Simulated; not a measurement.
`[F][AlH][CH2]S` + `C=CC` → `C=[CH][AlH][F]` + `CCS`  (formal exchange of groups at the Al–C bond)

Calculated with an electronic-structure code (gas phase, PBE0-D4/def2-TZVP geometries, no zero-point term in ΔE). CCSD(T)/CBS is the MP2 limit (def2-TZVPP, def2-QZVPP) plus CCSD(T) − MP2 in def2-TZVPP, frozen cores. Functionals use def2-TZVPP. Each species was taken in one conformer, which may not be the lowest.

| species | CAM-B3LYP energy (Eh) |
| --- | --- |
| `[F][AlH][CH2]S` | -781.09910 |
| `C=CC` | -117.87869 |
| `C=[CH][AlH][F]` | -420.96078 |
| `CCS` | -478.01913 |

Q: Work out ΔE.

A: ΔE = (-420.96078) + (-478.01913) − (-781.09910) − (-117.87869) = -0.00212 Eh = -1.3 kcal/mol. CCSD(T)/CBS gives -1.9 kcal/mol.

Largest T1 diagnostic among the species: 0.012.

At CCSD(T), def2-SVP lies −1.1 kcal/mol from the extrapolated value and def2-TZVPP −0.3 kcal/mol. Leaving LDA and LC-ωPBE aside and taking each functional with its dispersion term where it has one, the values, not all of them listed here, spread over 1.0 kcal/mol, from B2PLYP to PBE-D4.

Wall-clock times of runs on species here: PBE0-D4/def2-TZVP vibrational analysis (4 runs), 38 s to 2 min each. They ran on 2 to 4 threads of Arm Neoverse V1 or Intel Xeon Platinum 8259CL (where recorded). Some shared hosts; development build.
